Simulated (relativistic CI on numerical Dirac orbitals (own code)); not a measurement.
Electric-dipole transitions in Rf59+

Computed by Dirac-Coulomb-Breit CI, KLI orbitals optimised for each configuration, model QED, unscaled Slater integrals (own radial code, finite nucleus).

Configurations in the expansion (outside the closed core [Ar] 3d10): 4s2.4p6.4d9, 4s2.4p6.4d8.4f, 4s2.4p5.4d10, 4s2.4p5.4d9.4f, 4s.4p6.4d10, 4s.4p6.4d9.4f, 4s2.4p6.4d8.5s, 4s2.4p6.4d7.4f.5s, 4s2.4p6.4d8.5p, 4s2.4p6.4d8.5d, 4s2.4p5.4d9.5s. Double excitations out of closed p, d and f shells are left out; levels of such configurations are missing from the list, as are those of other unlisted configurations, and high levels can miss mixing partners.

```tsv
λ vac (Å)	Lower	Upper	A (s⁻¹)	log gf	S velocity/length
9.6798	4s2.4p6.4d9 2D_5/2 [1]	4s2.4p6.4d8.5p 2F°_7/2 [186]	1.33e+13	0.17	0.92
9.7092	4s2.4p6.4d9 2D_5/2 [1]	4s2.4p6.4d8.5p 2D°_5/2 [182]	8.75e+12	-0.13	0.92
14.008	4s2.4p6.4d9 2D_3/2 [2]	4s2.4p5.4d10 2P°_1/2 [159]	3.43e+13	0.31	0.98
14.064	4s2.4p6.4d8.4f 2K°_13/2 [37]	4s2.4p5.4d9.4f 2I_11/2 [193]	1.90e+13	0.83	0.90
24.175	4s2.4p5.4d10 2P°_3/2 [29]	4s2.4p5.4d9.4f 2D_5/2 [157]	6.31e+12	0.52	0.70
24.489	4s2.4p6.4d9 2D_5/2 [1]	4s2.4p6.4d8.4f 2P°_3/2 [69]	1.32e+13	0.68	0.78
24.798	4s2.4p6.4d9 2D_5/2 [1]	4s2.4p6.4d8.4f 2F°_7/2 [68]	1.08e+13	0.90	0.79
24.832	4s2.4p6.4d9 2D_5/2 [1]	4s2.4p6.4d8.4f 2D°_5/2 [67]	9.28e+12	0.71	0.69
24.894	4s2.4p6.4d9 2D_3/2 [2]	4s2.4p6.4d8.4f 2F°_5/2 [83]	1.07e+13	0.78	0.79
25.205	4s2.4p6.4d9 2D_3/2 [2]	4s2.4p6.4d8.4f 2D°_3/2 [82]	8.94e+12	0.53	0.69
28.226	4s2.4p6.4d8.4f 2F°_5/2 [3]	4s2.4p5.4d9.4f 4D_3/2 [97]	2.17e+12	0.02	0.85
28.282	4s2.4p6.4d8.4f 4P°_3/2 [4]	4s2.4p5.4d9.4f 4P_1/2 [100]	4.55e+12	0.04	0.85
28.367	4s2.4p6.4d8.4f 2H°_11/2 [20]	4s2.4p5.4d9.4f 2G_9/2 [120]	2.33e+12	0.45	0.86
28.398	4s2.4p6.4d8.4f 4I°_15/2 [15]	4s2.4p5.4d9.4f 4H_13/2 [116]	4.21e+12	0.85	0.85
28.430	4s2.4p6.4d8.4f 2I°_13/2 [6]	4s2.4p5.4d9.4f 2H_11/2 [101]	4.35e+12	0.80	0.85
28.489	4s2.4p6.4d8.4f 4F°_7/2 [5]	4s2.4p5.4d9.4f 4F_5/2 [96]	2.42e+12	0.25	0.86
28.496	4s2.4p6.4d8.4f 4H°_13/2 [18]	4s2.4p5.4d9.4f 4G_11/2 [118]	3.17e+12	0.67	0.85
28.588	4s2.4p6.4d8.4f 4H°_11/2 [9]	4s2.4p5.4d9.4f 4G_9/2 [102]	3.76e+12	0.66	0.85
28.600	4s2.4p6.4d8.4f 4G°_11/2 [24]	4s2.4p5.4d9.4f 2G_9/2 [123]	2.41e+12	0.47	0.86
28.621	4s2.4p6.4d8.4f 2H°_9/2 [12]	4s2.4p5.4d9.4f 2G_7/2 [105]	1.87e+12	0.26	0.86
28.690	4s2.4p6.4d8.4f 4G°_9/2 [7]	4s2.4p5.4d9.4f 4F_7/2 [99]	3.31e+12	0.51	0.86
29.256	4s2.4p6.4d8.4f 2K°_13/2 [37]	4s2.4p5.4d9.4f 2I_11/2 [133]	2.59e+12	0.60	0.81
29.953	4s2.4p6.4d8.4f 4G°_9/2 [7]	4s2.4p5.4d9.4f 4G_9/2 [89]	1.04e+12	0.14	0.93
30.124	4s2.4p6.4d8.4f 2H°_9/2 [12]	4s2.4p5.4d9.4f 2H_9/2 [95]	1.52e+12	0.31	0.92
30.321	4s2.4p6.4d9 2D_3/2 [2]	4s2.4p6.4d8.4f 2D°_3/2 [71]	1.70e+12	-0.03	0.65
30.401	4s2.4p6.4d8.4f 2I°_13/2 [6]	4s2.4p5.4d9.4f 2I_13/2 [87]	9.67e+11	0.27	0.96
30.645	4s2.4p6.4d8.4f 4I°_15/2 [15]	4s2.4p5.4d9.4f 4I_15/2 [98]	9.34e+11	0.32	0.97
30.807	4s2.4p6.4d9 2D_3/2 [2]	4s2.4p6.4d8.4f 2F°_5/2 [70]	1.07e+12	-0.04	0.77
30.906	4s2.4p6.4d9 2D_5/2 [1]	4s2.4p6.4d8.4f 2F°_5/2 [28]	1.15e+12	0.00	0.64
30.917	4s2.4p6.4d9 2D_5/2 [1]	4s2.4p6.4d8.4f 2F°_7/2 [27]	1.12e+12	0.11	0.75
```

Terms are leading LS components. Brackets give the number of a level in order of energy, since labels repeat. The list gives strong lines, with weight on those to low levels, among the lowest 200 of 793 levels, so that lines to higher ones, which can be the strongest, are missing. Levels whose partners in the same complex of configurations lie outside the list can be far off, and so can their lines. Rates are taken at the computed energies, electric ones in the length gauge. A velocity-to-length ratio far from 1 marks an uncertain rate.

At this charge energies of transitions that change n are usually good to better than 1 %, and those within a shell (Δn = 0) to a few per cent.

Question: From the table, what is the radiative lifetime of 4s2.4p6.4d8.5p 2F°_7/2?

Answer: The listed rates from this level add up to about 1.33e+13 s⁻¹, 100 % of its decay; with all channels τ = 7.51e-14 s.

LS names give the leading component of a level, which can be under half, so a name can repeat, a term be missing and a line seem to break the LS rules.

Run time: the run behind this took 0.57 s of wall time on one thread of Intel Xeon 6975P-C (Granite Rapids). The host was shared with other jobs, which can slow a run.
